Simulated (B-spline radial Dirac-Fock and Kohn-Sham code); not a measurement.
# Cf⁴⁺: photoemission with 6480 eV photons

System: californium as Cf⁴⁺, 1s2 2s2 2p6 3s2 3p6 3d10 4s2 4p6 4d10 4f14 5s2 5p6 5d10 5f8 6s2 6p6.

The run's input, task.json:

```json
{"items": [{
  "Z": 98,
  "q": 4,
  "cfg": [[1, 0, 2], [2, 0, 2], [2, 1, 6], [3, 0, 2], [3, 1, 6], [3, 2, 10], [4, 0, 2], [4, 1, 6], [4, 2, 10], [4, 3, 14], [5, 0, 2], [5, 1, 6], [5, 2, 10], [5, 3, 8], [6, 0, 2], [6, 1, 6]],
  "A": 251,
  "rrms": 5.8435,
  "do": ["binding", "quiet", "photo", "scan"],
  "hv": [60, 72.4, 100, 301.0, 800, 846.0, 860.0, 1486.9, 6480.0, 7050.0, 15000, 17479.3, 22600.0, 37400.0, 40000, 200000]
}]}
```

Command: `python xray_run.py task.json out`

These are calculated numbers from a radial B-spline solver; the model is Dirac-Hartree-Slater photoionisation with all multipoles and Dirac-Fock thresholds. The asymmetry parameter β is from the dipole term alone. Kinetic energies are from the vacuum level. Open shells are spread statistically over j, without multiplet splitting.

The last column is dσ/dΩ = σ/(4π) · [1 + β P₂(cos θ)] at θ = 0° from the polarisation vector of linearly polarised light.

```
subshell  electrons  binding (eV)  kinetic (eV)  σ (kb)     β  dσ/dΩ (kb/sr)
   3p1/2          2        6410.7         69.35    14.5  0.38           1.59
   3p3/2          4        5182.5        1297.5    40.7  1.20           7.13
   3d3/2          4        4542.3        1937.7    54.5  1.03           8.79
   3d5/2          6        4305.6        2174.4       ?     ?              ?
      4s          2        1877.2        4602.8    3.79  1.70          0.814
   4p1/2          2        1686.2        4793.8    4.98  1.67           1.06
   4p3/2          4        1353.0        5127.0    11.2  1.66           2.38
   4d3/2          4        1052.1        5427.9    10.6  1.41           2.02
   4d5/2          6         992.3        5487.7    13.9  1.35           2.60
   4f5/2          6         594.3        5885.7    3.83  1.01          0.612
   4f7/2          8         578.4        5901.6    4.64  0.97          0.727
      5s          2         477.3        6002.7    1.12  1.72          0.243
   5p1/2          2         397.8        6082.2    1.37  1.72          0.295
   5p3/2          4         314.3        6165.7    2.87  1.71          0.619
   5d3/2          4         195.1        6284.9    2.20  1.45          0.428
   5d5/2          6         182.5        6297.5    2.85  1.37          0.537
   5f5/2       3.43         55.39        6424.6   0.286  1.01         0.0458
   5f7/2       4.57         53.57        6426.4   0.341  0.97         0.0534
      6s          2         109.8        6370.2   0.247  1.73         0.0536
   6p1/2          2         82.91        6397.1   0.262  1.73         0.0569
   6p3/2          4         67.32        6412.7   0.506  1.73          0.110
```

Question: What are σ and β for 3d5/2?

Answer: σ = 71.7 kb, the largest of all subshells and 29 % of the total, and β = 1.16, which gives dσ/dΩ = 12.3 kb/sr.
